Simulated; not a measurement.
Geometry optimisation, DFT PBE, scalar-relativistic, plane waves, PAW.

Input file:

```yaml
crystal:
  lattice:
    - [4.58, 0.0, 0.0]
    - [2.29, 3.966396, 0.0]
    - [0.0, 0.0, 15.58843]
  atoms:
    - { symbol: Be, position: [0.0, 0.0, 0.0641501] }
    - { symbol: Be, position: [0.5, 0.0, 0.0641501] }
    - { symbol: Be, position: [0.0, 0.5, 0.0641501] }
    - { symbol: Be, position: [0.5, 0.5, 0.0641501] }
    - { symbol: Be, position: [-0.1666667, 0.3333333, 0.1792493] }
    - { symbol: Be, position: [0.3333333, 0.3333333, 0.1792493] }
    - { symbol: Be, position: [-0.1666667, 0.8333333, 0.1792493] }
    - { symbol: Be, position: [0.3333333, 0.8333333, 0.1792493] }
    - { symbol: Be, position: [0.0, 0.0, 0.2943484] }
    - { symbol: Be, position: [0.5, 0.0, 0.2943484] }
    - { symbol: Be, position: [0.0, 0.5, 0.2943484] }
    - { symbol: Be, position: [0.5, 0.5, 0.2943484] }
    - { symbol: Be, position: [0.4837874, 0.2875799, 0.4014792] }
basis:
  ecutwfc: 420.0
kpoints:
  mp_grid: { grid: [5, 5, 1] }
hamiltonian:
  xc: pbe
scf:
  occupations: { method: gaussian, width: 0.15 }
  lower_state_search: "off"
relax:
  f_tol: 0.03
  max_steps: 60
  adjacent_minimum: "off"
  constraints: [{ sites: [0, 1, 2, 3] }]
```

Launched with:

```bash
$ dft run input.yaml --threads 1 --pin off --max-ram 3072MiB --backend cpu --events-out ev --progress --plain --runs-dir out
```

Task: Where does it end, and by what steps?

Result: It converged. The force dipped under the threshold on the way, but the program's further checks kept it going. Limits of this set-up: coarse k mesh, thin slab, slab without dipole correction. After 10 steps the energy has fallen by 0.312 eV; Be13 moved furthest, 0.75 Å. Joined: Be9–Be13.

| step | energy less start (eV) | largest force component (eV/Å) | accepted |
| --- | --- | --- | --- |
| 0 | 0.0000 | 0.710 | yes |
| 1 | -0.2028 | 0.407 | yes |
| 2 | -0.2621 | 0.217 | yes |
| 3 | -0.2834 | 0.093 | yes |
| 4 | -0.2981 | 0.092 | yes |
| 5 | -0.3078 | 0.079 | yes |
| 6 | -0.3115 | 0.025 | yes |
| 7 | -0.3115 | 0.025 | yes |
| 8 | -0.3116 | 0.034 | yes |
| 9 | -0.3118 | 0.001 | yes |
| 10 | -0.3118 | 0.001 | yes |

```xyz
13
Lattice="4.5800 0.0000 0.0000 2.2900 3.9664 0.0000 0.0000 0.0000 15.5884" Properties=species:S:1:pos:R:3
Be 0.000 0.000 1.000
Be 2.290 0.000 1.000
Be 1.145 1.983 1.000
Be 3.435 1.983 1.000
Be 0.008 1.326 2.839
Be 2.282 1.327 2.840
Be 1.145 3.296 2.839
Be 3.435 3.305 2.862
Be 0.025 -0.015 4.628
Be 2.266 -0.014 4.628
Be 1.145 1.983 4.966
Be 3.436 2.011 4.629
Be 3.437 0.659 6.153
```

Run time: 64 s on 1 thread of Arm Neoverse V1, on a shared host, peak memory 0.41 GiB.
